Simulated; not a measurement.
`BNC(C)C` → `CCCBN`  (isomerisation)

Program: an electronic-structure code. Geometries: PBE0-D4/def2-TZVP. ΔE: electronic, gas phase. CBS: MP2 limit from def2 TZ/QZ plus the TZ coupled-cluster correction, frozen cores. DFT in def2-TZVPP. B3LYP here is the variant with VWN-RPA as its local correlation; programs differ in this. Each species was taken in one conformer, which may not be the lowest.

**Question.** Is it downhill or uphill in electronic energy at CCSD(T)/CBS, and by how much? (An estimate is asked.)

**Answer.** The calculation gave: Downhill: ΔE = -41.6 kJ/mol.

**Question.** What do these levels give: PBE-D4, B3LYP-D4, ωB97M-V, r2SCAN, HF/def2-TZVPP, SCS-MP2/def2-TZVPP, CCSD/def2-TZVPP, CCSD(T)/def2-TZVPP, HF/def2-QZVPP, MP2/def2-QZVPP, SCS-MP2/def2-QZVPP, CCSD/CBS(def2)? (Estimate.)

**Answer.** Computed: PBE-D4 -42.9, B3LYP-D4 -40.5, ωB97M-V -43.3, r2SCAN -44.1, HF/def2-TZVPP -41.1, SCS-MP2/def2-TZVPP -38.6, CCSD/def2-TZVPP -41.2, CCSD(T)/def2-TZVPP -39.9, HF/def2-QZVPP -41.0, MP2/def2-QZVPP -41.9, SCS-MP2/def2-QZVPP -39.7, CCSD/CBS(def2) -42.9 kJ/mol.

Largest T1 diagnostic among the species: 0.011.

Wall-clock times of runs on species here (15 atoms): PBE-D4/def2-TZVPP single point (2 runs), 2.4 to 2.5 s each; CCSD(T)/def2-TZVPP single point (2 runs), 10 to 11 min each. They ran on 4 threads of Arm Neoverse V2. The hosts were shared, so the times are rough. The program was a development build.
